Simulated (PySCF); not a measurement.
Constitutional and geometric isomers with formula C2H2ClF. All species are isolated molecules in the gas phase. Strings in code marks are SMILES.

The four lowest singlet excitations (Tamm–Dancoff). All values below come from PBE-D3(BJ)/def2-TZVP // PBE0-D4/def2-TZVP (PySCF). Excitations are Tamm–Dancoff values on a coarser integration grid. The basis has no diffuse functions, so Rydberg states are missing or too high.

```tsv
state	energy (eV)	wavelength (nm)	oscillator strength
S1	6.06	204	0.001
S2	6.63	187	0.000
S3	6.79	183	0.281
S4	7.33	169	0.000
```

### Question
Say which member gives these states.
A) `C=C(F)Cl`
B) `F/C=C\Cl`
C) `F/C=C/Cl`

### Answer
C, `F/C=C/Cl`
